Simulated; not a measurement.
The numbers below are computed, except where a source is named.
Task: All-electron atom: Lv XIII in [Hg] 5f14 6p(1/2: 2, 3/2: 3) 6d(3/2: 4, 5/2: 1) (not the ground configuration). Code: a radial shooting solver on a logarithmic mesh with Libxc functionals. Model: Dirac Kohn-Sham, BLYP, spin-unpolarised, spherical densities, finite nucleus; Fermi nuclear charge, rms radius 6.12 fm (estimated from 0.836 A^(1/3) + 0.57 fm). Some entries of the table are withheld. Estimate them.

orbital  occ.  eigenvalue (eV)  <1/r> (bohr^-1)
1s1/2       2        -211187.1            204.4
2s1/2       2        -43844.74            55.60
2p1/2       2        -42919.64            57.03
2p3/2       4        -29598.07            30.00
3s1/2       2        -11991.26            19.23
3p1/2       2        -11499.14            19.46
3p3/2       4        -8257.573            12.29
3d3/2       4        -7448.390            12.19
3d5/2       6        -6921.694            11.21
4s1/2       2        -3626.709            8.119
4p1/2       2        -3376.402            8.100
4p3/2       4        -2441.535            5.672
4d3/2       4        -2044.567            5.505
4d5/2       6        -1899.966            5.155
4f5/2       6        -1380.494            4.948
4f7/2       8        -1337.437            4.818
5s1/2       2        -1116.445            3.757
5p1/2       2              (1)            3.674
5p3/2       4              (2)            2.735
5d3/2       4        -554.9627            2.540
5d5/2       6        -516.8883            2.396
6s1/2       2        -369.9033            1.732
6p1/2       2        -324.7279            1.639
5f5/2       6              (3)            2.066
5f7/2       8              (4)            2.014
6p3/2       3        -256.3246            1.271
6d3/2       4        -197.3144            1.105
6d5/2       1        -189.2876            1.054

Result: 
(1) 5p1/2 eigenvalue (eV): -1000.923
(2) 5p3/2 eigenvalue (eV): -725.3590
(3) 5f5/2 eigenvalue (eV): -312.8193
(4) 5f7/2 eigenvalue (eV): -304.0854

Run time: the calculation behind this needed 0.18 s (wall time) on one thread (processor not recorded).
